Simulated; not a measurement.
mer-CrBr3(THF)3 (C₁₂H₂₄Br₃CrO₃). Charge 0, multiplicity 4. Geometry PBE-D4/def2-SVP.

Cartesian coordinates in Å:
```
Br 2.432 -0.991 0.204
Br -2.530 -0.644 0.311
Br -0.197 -3.222 1.037
C -0.756 2.190 0.158
C -0.105 3.458 -0.386
C 0.473 2.975 -1.722
C 1.005 1.595 -1.350
C -1.145 -1.113 -2.625
C -0.696 -1.732 -3.942
C 0.012 -3.005 -3.460
C 0.769 -2.513 -2.234
C 1.116 0.455 2.851
C 0.658 0.740 4.275
C -0.235 -0.475 4.562
C -0.983 -0.648 3.246
Cr -0.056 -0.920 0.298
O 0.073 1.106 -0.348
O -0.071 -1.437 -1.692
O -0.033 -0.191 2.223
H -0.777 2.119 1.264
H -1.791 2.032 -0.211
H -0.831 4.288 -0.491
H 0.711 3.802 0.284
H -0.331 2.894 -2.484
H 1.264 3.635 -2.128
H 1.026 0.863 -2.180
H 2.019 1.625 -0.900
H -1.260 -0.012 -2.637
H -2.087 -1.554 -2.240
H -1.551 -1.928 -4.618
H 0.016 -1.065 -4.473
H -0.733 -3.774 -3.170
H 0.689 -3.449 -4.216
H 0.899 -3.266 -1.434
H 1.756 -2.067 -2.475
H 1.368 1.351 2.250
H 1.975 -0.244 2.806
H 1.514 0.836 4.972
H 0.068 1.681 4.323
H 0.388 -1.370 4.771
H -0.924 -0.325 5.416
H -1.256 -1.692 3.001
H -1.885 -0.007 3.165
```

Single mean-field runs in def2-SVP, def2-TZVP are fitted with def2-universal-jkfit.

Problem. Estimate the α-spin orbital energies around the gap (eV) with HF/STO-3G, PBE-D4/def2-SVP, r2SCAN-D4/def2-TZVP, PBE0-D4/def2-TZVP, BHLYP-D4/def2-TZVP.

Solution. 
```json
{"orbital": "HOMO−13", "HF/STO-3G": "-12.55", "PBE-D4/def2-SVP": "-7.06", "r2SCAN-D4/def2-TZVP": "-7.75", "PBE0-D4/def2-TZVP": "-9.27", "BHLYP-D4/def2-TZVP": "-11.16"}
{"orbital": "HOMO−12", "HF/STO-3G": "-12.39", "PBE-D4/def2-SVP": "-7.01", "r2SCAN-D4/def2-TZVP": "-7.57", "PBE0-D4/def2-TZVP": "-9.23", "BHLYP-D4/def2-TZVP": "-11.14"}
{"orbital": "HOMO−11", "HF/STO-3G": "-11.12", "PBE-D4/def2-SVP": "-6.89", "r2SCAN-D4/def2-TZVP": "-7.52", "PBE0-D4/def2-TZVP": "-8.98", "BHLYP-D4/def2-TZVP": "-10.10"}
{"orbital": "HOMO−10", "HF/STO-3G": "-10.82", "PBE-D4/def2-SVP": "-6.73", "r2SCAN-D4/def2-TZVP": "-7.32", "PBE0-D4/def2-TZVP": "-8.54", "BHLYP-D4/def2-TZVP": "-10.03"}
{"orbital": "HOMO−9", "HF/STO-3G": "-10.63", "PBE-D4/def2-SVP": "-6.69", "r2SCAN-D4/def2-TZVP": "-7.31", "PBE0-D4/def2-TZVP": "-8.43", "BHLYP-D4/def2-TZVP": "-9.96"}
{"orbital": "HOMO−8", "HF/STO-3G": "-8.27", "PBE-D4/def2-SVP": "-6.18", "r2SCAN-D4/def2-TZVP": "-6.83", "PBE0-D4/def2-TZVP": "-8.11", "BHLYP-D4/def2-TZVP": "-9.77"}
{"orbital": "HOMO−7", "HF/STO-3G": "-7.34", "PBE-D4/def2-SVP": "-6.05", "r2SCAN-D4/def2-TZVP": "-6.63", "PBE0-D4/def2-TZVP": "-7.99", "BHLYP-D4/def2-TZVP": "-9.24"}
{"orbital": "HOMO−6", "HF/STO-3G": "-6.92", "PBE-D4/def2-SVP": "-5.93", "r2SCAN-D4/def2-TZVP": "-6.53", "PBE0-D4/def2-TZVP": "-7.56", "BHLYP-D4/def2-TZVP": "-8.69"}
{"orbital": "HOMO−5", "HF/STO-3G": "-6.23", "PBE-D4/def2-SVP": "-5.48", "r2SCAN-D4/def2-TZVP": "-6.02", "PBE0-D4/def2-TZVP": "-7.03", "BHLYP-D4/def2-TZVP": "-8.13"}
{"orbital": "HOMO−4", "HF/STO-3G": "-6.05", "PBE-D4/def2-SVP": "-5.42", "r2SCAN-D4/def2-TZVP": "-5.96", "PBE0-D4/def2-TZVP": "-6.89", "BHLYP-D4/def2-TZVP": "-8.05"}
{"orbital": "HOMO−3", "HF/STO-3G": "-5.94", "PBE-D4/def2-SVP": "-4.85", "r2SCAN-D4/def2-TZVP": "-5.55", "PBE0-D4/def2-TZVP": "-6.75", "BHLYP-D4/def2-TZVP": "-7.92"}
{"orbital": "HOMO−2", "HF/STO-3G": "-5.82", "PBE-D4/def2-SVP": "-4.83", "r2SCAN-D4/def2-TZVP": "-5.48", "PBE0-D4/def2-TZVP": "-6.68", "BHLYP-D4/def2-TZVP": "-7.88"}
{"orbital": "HOMO−1", "HF/STO-3G": "-5.73", "PBE-D4/def2-SVP": "-4.76", "r2SCAN-D4/def2-TZVP": "-5.45", "PBE0-D4/def2-TZVP": "-6.66", "BHLYP-D4/def2-TZVP": "-7.79"}
{"orbital": "HOMO", "HF/STO-3G": "-5.23", "PBE-D4/def2-SVP": "-4.65", "r2SCAN-D4/def2-TZVP": "-5.37", "PBE0-D4/def2-TZVP": "-6.26", "BHLYP-D4/def2-TZVP": "-7.24"}
{"orbital": "LUMO", "HF/STO-3G": "8.26", "PBE-D4/def2-SVP": "-2.93", "r2SCAN-D4/def2-TZVP": "-2.93", "PBE0-D4/def2-TZVP": "-2.17", "BHLYP-D4/def2-TZVP": "-1.06"}
{"orbital": "LUMO+1", "HF/STO-3G": "8.67", "PBE-D4/def2-SVP": "-2.70", "r2SCAN-D4/def2-TZVP": "-2.85", "PBE0-D4/def2-TZVP": "-1.93", "BHLYP-D4/def2-TZVP": "-0.34"}
{"orbital": "LUMO+2", "HF/STO-3G": "10.58", "PBE-D4/def2-SVP": "-0.10", "r2SCAN-D4/def2-TZVP": "0.07", "PBE0-D4/def2-TZVP": "0.32", "BHLYP-D4/def2-TZVP": "0.93"}
{"orbital": "LUMO+3", "HF/STO-3G": "11.46", "PBE-D4/def2-SVP": "0.36", "r2SCAN-D4/def2-TZVP": "0.52", "PBE0-D4/def2-TZVP": "0.73", "BHLYP-D4/def2-TZVP": "1.34"}
{"orbital": "LUMO+4", "HF/STO-3G": "12.34", "PBE-D4/def2-SVP": "0.80", "r2SCAN-D4/def2-TZVP": "1.00", "PBE0-D4/def2-TZVP": "1.14", "BHLYP-D4/def2-TZVP": "1.75"}
{"orbital": "LUMO+5", "HF/STO-3G": "13.84", "PBE-D4/def2-SVP": "1.14", "r2SCAN-D4/def2-TZVP": "1.16", "PBE0-D4/def2-TZVP": "1.49", "BHLYP-D4/def2-TZVP": "2.12"}
{"orbital": "β HOMO", "HF/STO-3G": "-5.29", "PBE-D4/def2-SVP": "-4.82", "r2SCAN-D4/def2-TZVP": "-5.34", "PBE0-D4/def2-TZVP": "-6.23", "BHLYP-D4/def2-TZVP": "-7.20"}
{"orbital": "β LUMO", "HF/STO-3G": "10.51", "PBE-D4/def2-SVP": "-2.26", "r2SCAN-D4/def2-TZVP": "-1.96", "PBE0-D4/def2-TZVP": "-0.84", "BHLYP-D4/def2-TZVP": "0.62"}
```

Cost: 5 timed runs behind this (inputs of 43 atoms) took 4.3 to 19 s of wall time each (median 16 s), on one NVIDIA H100 GPU, with 2 threads of AMD EPYC 7R13. Of these: PBE-D4/def2-SVP single point, 7 s; r2SCAN-D4/def2-TZVP single point, 16 s; PBE0-D4/def2-TZVP single point, 17 s; BHLYP-D4/def2-TZVP single point, 19 s. Launch command: `dft run in.yaml --threads 2 --pin off --events-out ev --progress --plain --max-ram 20480MiB --backend cuda --devices 0, --max-vram 18GiB`. This isn't a like-for-like benchmark. The hosts and some GPUs were shared with other jobs. The program was a development build.
